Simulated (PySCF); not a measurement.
Ranking problems on computed properties.

Each SMILES stands for a single optimised conformer of the isolated species, non-relativistic unless stated; the electronic structure was computed with PySCF and density fitting.

Dipoles, sizes and rotational constants follow the conformer. The torsions of the flexible species, by atom-mapped SMILES:
- `[CH3:1][CH2:2][CH2:3][c:4]1[n:5][cH:6][cH:7][o:8]1`: C1–C2–C3–C4 67°, C2–C3–C4–N5 -102°
- `[CH3:1][NH:2][c:3]1[cH:4][cH:5][o:6][c:7]1[CH3:8]`: C1–N2–C3–C4 28°
- `[CH3:1][CH:2]([CH3:3])[c:4]1[p:5][cH:6][cH:7][s:8]1`: C1–C2–C4–P5 -118°
- `[CH3:1][N:2]([CH3:3])[c:4]1[cH:5][cH:6][cH:7][o:8]1`: C1–N2–C4–C5 -19°
- `[CH3:1][CH2:2][c:3]1[s:4][c:5](=[S:6])[s:7][c:8]1[Cl:9]`: C1–C2–C3–S4 83°
- `[F:1][C:2]([F:3])([F:4])/[P:5]=[P:6]\[C:7]([F:8])([F:9])[F:10]`: F1–C2–P5–P6 41°, P5–P6–C7–F8 -83°
- `[CH:1]#[C:2][CH2:3][P@:4]([CH3:5])(=[S:6])[CH:7]=[CH2:8]`: C2–C3–P4–C5 -55°, C3–P4–C7–C8 127°
- `[CH3:1][CH:2]([CH3:3])[c:4]1[cH:5][s:6][cH:7][p:8]1`: C1–C2–C4–C5 -62°
- `[CH3:1][NH:2][CH:3]([CH3:4])[CH3:5]`: C1–N2–C3–C4 74°
- `[CH2:1]=[C:2]([CH3:3])/[CH:4]=[CH:5]\[NH:6][CH:7]=[O:8]`: C1–C2–C4–C5 180°, C4–C5–N6–C7 180°, C5–N6–C7–O8 0°

The conformers of `NC(=O)C1CC=CC1` and `C#CP1CCSCC1` aren't listed.

(1) Rank by HOMO energy, highest first (CAM-B3LYP/def2-SVPD at GFN2-xTB geometries).
A. `NC(=O)C1CC=CC1`
B. `N(C)(c1ccco1)C`
C. `CC(C)c1pccs1`
D. `CCCc1ncco1`
E. `c1(ccoc1C)NC`

(2) Rank by lowest singlet excitation, highest first (TDDFT CAM-B3LYP/def2-SVPD at GFN2-xTB geometries).
A. `C#CC[P@](C)(=S)C=C`
B. `CCCc1ncco1`
C. `CN(C)C1=CC=CO1`
D. `CCc1sc(=S)sc1Cl`
E. `C#CP1CCSCC1`
F. `CC(C)c1pccs1`
G. `FC(F)(F)/P=P\C(F)(F)F`

(3) Rank by dipole moment, highest first (CAM-B3LYP/def2-SVPD at GFN2-xTB geometries).
A. `C#CC[P@](C)(=S)C=C`
B. `CN(C)c1ccco1`
C. `CNc1ccoc1C`
D. `Cc1cpcpc1C`

(4) By how much do the two ends of that ranking differ?

(5) Rank by smallest rotational constant, highest first (GFN2-xTB).
A. `CNC(C)C`
B. `FC(F)(F)/P=P\C(F)(F)F`
C. `CCC1=C(Cl)SC(=S)S1`
D. `CC(C)C1=CSC=P1`
E. `CN(C)C1=CC=CO1`
F. `CC(C)c1pccs1`

(6) Rank by static isotropic polarisability, lowest first (CAM-B3LYP/def2-SVPD at GFN2-xTB geometries).
A. `C=C(C)/C=C\NC=O`
B. `CCc1sc(=S)sc1Cl`
C. `CC(C)C1=PC=CS1`
D. `CN(C)c1ccco1`
E. `P1(C#C)CCSCC1`
F. `C#CC[P@](C)(=S)C=C`
G. `Cc1pccpc1C`
H. `CCCc1ncco1`

(7) By how much do the two ends of that ranking differ?

(8) Rank by HOMO–LUMO gap, highest first (CAM-B3LYP/def2-SVPD at GFN2-xTB geometries).
A. `CCCc1ncco1`
B. `FC(F)(F)/P=P\C(F)(F)F`
C. `C(=C)[P@@](=S)(CC#C)C`
D. `NC(=O)C1CC=CC1`
E. `C#CP1CCSCC1`
F. `Cc1cpcpc1C`

(9) By how much do the two ends of that ranking differ?

Results:

(1) B (-6.50 eV), E (-6.60 eV), C (-7.83 eV), D (-8.27 eV), A (-8.56 eV).

(2) B (6.31 eV), E (5.37 eV), A (5.20 eV), C (5.06 eV), F (4.90 eV), G (3.60 eV), D (2.95 eV).

(3) A (4.22 D), D (2.24 D), C (1.65 D), B (1.44 D).

(4) By 2.78 D, between `C#CC[P@](C)(=S)C=C` and `CN(C)c1ccco1`.

(5) A (2.734 GHz), E (1.250 GHz), F (0.953 GHz), D (0.859 GHz), B (0.615 GHz), C (0.455 GHz).

(6) H (77.4 au), D (82.5 au), A (95.3 au), E (108.9 au), C (110.8 au), F (115.2 au), G (120.4 au), B (137.1 au).

(7) By 59.7 au, between `CCc1sc(=S)sc1Cl` and `CCCc1ncco1`.

(8) D (9.63 eV), A (9.29 eV), E (8.60 eV), C (8.09 eV), F (7.21 eV), B (7.01 eV).

(9) By 2.62 eV, between `NC(=O)C1CC=CC1` and `FC(F)(F)/P=P\C(F)(F)F`.

Wall-clock times: TDDFT CAM-B3LYP/def2-SVPD (12 runs, 10 to 17 atoms), 33 s to 2.7 min each; TDDFT B3LYP/def2-SVPD (2 runs, 16 to 17 atoms), 30 s to 1.8 min each. They ran on one thread of various AMD EPYC, Arm Neoverse and Intel Xeon processors (where recorded). This isn't a like-for-like benchmark. Some hosts were shared, so the times are rough.
